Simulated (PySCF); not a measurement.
Compounds:

A. SMILES COC(=O)/P=C(/F)C(C)C
B. `c1cc(/C=C\F)[nH]n1`
C. SMILES CCCO[SiH2]/C=C/C#N
D. `O=C=N[SiH]1CCCCC1`

Spectrum 1. 1H NMR (400 MHz, computed): δ 10.37 (br s, 1H), 7.64 (m, 1H), 6.99 (m, 1H), 6.33 (m, 1H), 5.98 (m, 1H). 13C{1H} NMR (computed): δ 157.8 (CH), 142.9 (CH), 139.2 (C), 112.0 (CH), 107.3 (CH).

Spectrum 2. 1H NMR (400 MHz, computed): δ 5.04 (m, 1H), 2.11 (m, 2H), 1.80 (m, 1H), 1.26 (m, 2H), 1.14 (m, 2H), 1.03 (m, 1H), 0.86 (m, 2H). 13C{1H} NMR (computed): δ 129.6 (C), 33.0 (CH2), 27.8 (CH2), 17.8 (CH2).

Spectrum 3. 1H NMR (400 MHz, computed): δ 5.44 (m, 1H), 4.00 (s, 3H), 1.23 (d, 6H). 13C{1H} NMR (computed): δ 266.1 (C), 184.5 (C), 54.0 (CH3), 38.3 (CH), 22.0 (CH3).

Spectrum 4. 1H NMR (400 MHz, computed): δ 6.97 (m, 1H), 6.24 (d, 1H), 5.19 (d, 2H), 3.82 (t, 2H), 1.83 (m, 2H), 0.97 (t, 3H). 13C{1H} NMR (computed): δ 159.1 (CH), 124.5 (CH), 122.7 (C), 70.2 (CH2), 30.3 (CH2), 11.0 (CH3).

One conformer, rapidly exchanging positions averaged, no relativistic terms, in vacuum. σ from GIAO-PBE0/pcSseg-1; geometry: GFN2-xTB; PySCF 2.14.

Chemical shifts δ = σref − σ; 1H (31.72 ppm) and 13C (186.93 ppm) vs TMS, all at this level. Splittings of carbon signals by F and P are missing where no couplings were computed. Where no couplings were computed, multiplicities follow the n + 1 count of equivalent neighbours, and m marks all less simple cases (inequivalent or close neighbours, rings, F or P nearby). Shifts are as computed. Against solution values, carbons near 30 ppm lie about +3 ppm off and those near 130 ppm about +5 ppm. Of 1211 compounds with measured shifts, 218 miss one by over three times the rms of a fit or turn the order of signals round; such compounds aren't used in these exercises. OH and NH positions are gas-phase values without hydrogen bonding to other molecules.

Question: Which spectrum belongs to which compound?

Answer: 1–B, 2–D, 3–A, 4–C.

- Spectrum 1 (B): 5 13C signals; δC 157.8 is an alkene CH; δC 142.9 is an aromatic CH next to a ring nitrogen.
- Spectrum 2 (D): 4 13C signals; δC 33.0 is an sp3 CH2 in a ring; δC 27.8 is an sp3 CH2 in a ring.
- Spectrum 3 (A): 5 13C signals; δC 54.0 is a methyl carbon bonded to O; δC 38.3 is an sp3 CH.
- Spectrum 4 (C): 6 13C signals; δC 159.1 is an alkene CH; δC 124.5 is an alkene CH.

Cost: 4 timed runs behind this (PBE0/pcSseg-1 NMR shielding; inputs of 13 to 20 atoms) took 30 to 58 s of wall time each, on one thread of Arm Neoverse V2 or Intel Xeon 6975P-C (where recorded). Some hosts were shared with other jobs, which can slow a run.
